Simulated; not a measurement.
`C[N](C)[Sn]([F])([F])[F]` → `[F][SnH]([F])[F]` + `C=NC` at 700 K and 1 bar (β-hydride elimination).

Gas-phase electronic energies from the program, PBE0-D4/def2-TZVP geometries. CBS: MP2 limit from def2 TZ/QZ plus the TZ coupled-cluster correction, frozen cores. def2 core potentials past Kr. For Sn outer-core shells are correlated without core-valence functions, which leaves a few kJ/mol of doubt a bond. One conformer a species, not always the lowest.

| species | CCSD(T)/CBS energy (Eh) | H − E (kJ/mol) | S (J/(mol·K)) |
| --- | --- | --- | --- |
| `C[N](C)[Sn]([F])([F])[F]` | -647.91583 | 333.0 | 578.8 |
| `[F][SnH]([F])[F]` | -514.09299 | 86.3 | 387.9 |
| `C=NC` | -133.77870 | 225.1 | 327.9 |

H − E and S are ideal-gas, rigid-rotor, harmonic terms from PBE0-D4/def2-TZVP, for one conformer and one mirror image of each species. 1 Eh = 2625.50 kJ/mol, R = 8.31446 J/(mol·K).

Q: By hand: ΔE, ΔH, ΔS and ΔG.

A: ΔE = (-514.09299) + (-133.77870) − (-647.91583) = 0.04414 Eh = 115.9 kJ/mol. Δ(H − E) = 86.3 + 225.1 − 333.0 = -21.6, so ΔH = 94.3 kJ/mol. ΔS = 387.9 + 327.9 − 578.8 = 137.0 J/(mol·K). ΔG = 94.3 − 700 × (137.0)/1000 = -1.6 kJ/mol.

Q: By hand: the equilibrium constant, and the temperature at which ΔG would vanish if ΔH and ΔS stayed fixed.

A: log₁₀ K = −ΔG/(RT ln 10) = 0.1. ΔG = 0 at ΔH/ΔS = 688 K.

The number of gas molecules changes by +1, which sets the sign of ΔS. The sign of ΔG lies within the doubt. A doubt of 5 kJ/mol in ΔE shifts log₁₀ K by 0.4 here. Other conformers and mirror images would add mixing entropy, several J/(mol·K) or more a flexible species. Modes under 60 cm⁻¹, often nearly free rotors, make the harmonic entropy too high. These are equilibria of isolated gas molecules and say nothing of rates. Largest T1 diagnostic: 0.015 (customary marks: 0.02 for closed shells, 0.045 for open ones).

Wall times of runs on species here (5 to 13 atoms): PBE0-D4/def2-TZVP relaxation (3 runs), 9 to 23 s each on 2 threads, plus one NVIDIA H100 GPU for one of the runs; PBE0-D4/def2-TZVP vibrational analysis (3 runs), 41 s to 1.9 min each on 2 threads, plus one NVIDIA H100 GPU for one of the runs. The processor was AMD EPYC 7R13 (where recorded). Some hosts and some GPUs were shared, and the program was a development build.
